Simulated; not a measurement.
Trial structure: AlGaF4, start arrangement: two intended bridges, planar ring.

```xyz
6

Al     0.0000     0.0000    -1.3367
Ga     0.0000     0.0000     1.3333
F      0.0000     0.0000    -3.1167
F      0.0000     0.0000     3.1233
F      1.3833     0.0000    -0.0017
F     -1.3833     0.0000    -0.0017
```
Charge 0, spin multiplicity 1.

Q: Does this structure survive relaxation with PBE-D3(BJ)/def2-TZVP, restricted, and what comes out?

A: After 13 energy evaluations the energy has fallen by 70.2 kcal/mol and it ends as a complex of AlF3 + FGa (closest contact Ga2···F5 3.6 Å), SMILES [F][Al]([F])[F].[F][Ga]. Against the start: No longer counted as bonds: Ga2–F5 (1.92 → 3.60 Å), Ga2–F6 (1.92 → 3.60 Å). The end point (C2v): not converged to a minimum (a soft mode at 30i cm⁻¹ is left).

Final geometry:
```xyz
6

Al     0.0000     0.0009    -1.6744
Ga     0.0000    -0.0057     2.4461
F      0.0000    -0.0055    -3.3207
F      0.0000     0.0012     4.2582
F      1.4307     0.0046    -0.8547
F     -1.4307     0.0046    -0.8547
```

Another start of this set ends 9.64 kcal/mol lower at this level (three-dimensional, 5 bonds (1 Al with 4 neighbours, 4 F with 1 neighbour, 1 Ga with 2 neighbours); C3v). Distances between the pieces and their soft modes are only loosely converged. Bonds are judged by distance (1.2 times the sum of covalent radii, 1.32 for bridging hydrogen, 1.5 where pieces are held stiffly; atoms across a flat four-ring of two O, N, S or halogen bridges, and doubly bridged s-block atoms, are not joined).
